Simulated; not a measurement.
Reactions of C3H7FGe, SMILES `C=[C](F)[GeH2][CH3]`.

Gas-phase electronic energies from the program, PBE0-D4/def2-TZVP geometries. CCSD(T)/CBS adds triple-zeta CCSD(T) − MP2 to the extrapolated MP2 energy (def2 sets, frozen cores). This one scheme is used for every species. DFT in def2-TZVPP. Elements past krypton have def2 core potentials. For Ga, Ge, I outer-core shells are correlated without core-valence functions, which leaves a few kJ/mol of doubt a bond. Scalar relativity is left out up to krypton. Each species was taken in one conformer, which may not be the lowest.

```csv
reaction,PBE0-D4 (eV),CCSD/CBS(def2) (eV),B2PLYP (eV),CCSD(T)/CBS(def2) (eV)
`C=[C](F)[GeH2][CH3]` + H–F → `[CH3][GeH2][F]` + `C=CF`,-0.78,-0.80,-0.91,-0.75
`C=[C](F)[GeH2][CH3]` + `OB[CH2][AlH2]` → `[CH3][GeH2][CH2][AlH2]` + `C=C(F)BO`,-0.15,-0.11,-0.09,-0.13
`C=[C](F)[GeH2][CH3]` + `C[SiH2]O` → `C=C(F)O[SiH2]C` + `[CH3][GeH3]`,0.14,0.29,0.20,0.30
`C=[C](F)[GeH2][CH3]` + HI → `C=C(F)I` + `[CH3][GeH3]`,0.39,0.44,0.40,0.42
`C=[C](F)[GeH2][CH3]` + `O=CO` → `[CH3][GeH2][O]C=O` + `C=CF`,-0.56,-0.61,-0.64,-0.60
`C=[C](F)[GeH2][CH3]` + `[BH2][AlH2]` → `[CH3][GeH2][BH][AlH2]` + `C=CF`,-0.24,-0.18,-0.16,-0.18
`C=[C](F)[GeH2][CH3]` + `O=C(O)CS` → `[CH3][GeH2][C](=O)O` + `C=C(F)CS`,0.02,0.05,0.01,0.04
`C=[C](F)[GeH2][CH3]` + `[BH2][GaH][SiH3]` → `[BH2][GaH][GeH2][CH3]` + `C=C(F)[SiH3]`,-0.24,-0.27,-0.28,-0.26
```

Largest T1 diagnostic: 0.016, for `O=CO`.

Wall times of runs on species here: PBE0-D4/def2-TZVP vibrational analysis (17 runs), 1.2 s to 3.5 min each. They ran on 2 to 4 threads of various AMD EPYC, Arm Neoverse and Intel Xeon processors (where recorded), plus one NVIDIA H100 GPU for one of the runs. Some shared hosts and GPUs; development build.
